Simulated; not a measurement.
Gas-phase electronic energies from the program, PBE0-D4/def2-TZVP geometries. CCSD(T)/CBS adds triple-zeta CCSD(T) − MP2 to the extrapolated MP2 energy (def2 sets, frozen cores). This one scheme is used for every species. Functionals use def2-TZVPP. Each species was taken in one conformer, which may not be the lowest.

Consider the cleavage of the Al–Si bond: `F[SiH](F)[AlH2]` + `N=C(N)O` → `N/C(O)=[N]\[AlH2]` + `F[SiH2]F`.

| level | ΔE (kcal/mol) |
| --- | --- |
| PBE-D4 | -26.9 |
| ωB97X-V | -29.8 |
| PBE | -26.7 |
| PBE0 | -27.9 |
| HF/def2-TZVPP | -32.9 |
| CCSD/def2-TZVPP | -31.0 |
| CCSD(T)/def2-TZVPP | -31.0 |
| SCS-MP2/def2-QZVPP | -33.4 |

Problem. What does CCSD(T)/CBS give? (An estimate is asked.)

Solution. Computed: -30.7 kcal/mol. The listed levels differ from it by 3.8, 0.9, 4.0, 2.8, -2.2, -0.3, -0.3, -2.7 kcal/mol.

Largest T1 diagnostic among the species: 0.014.

From PBE to PBE0 (25 % exact exchange), in def2-TZVPP and without D4, ΔE moves by −1.1 kcal/mol.

CCSD(T)/CBS has its own doubt, a few kJ/mol and more with outer-core shells, so smaller differences from it don't rank the levels.

Wall times of runs on species here (5 to 10 atoms): PBE-D4/def2-TZVPP single point (4 runs), 0.55 to 6.6 s each; CCSD(T)/def2-TZVPP single point (4 runs), 1.7 to 88 s each. They ran on 2 to 4 threads of Arm Neoverse V2 or Intel Xeon at 2.5 GHz. The hosts were shared with other jobs. The program was a development build.
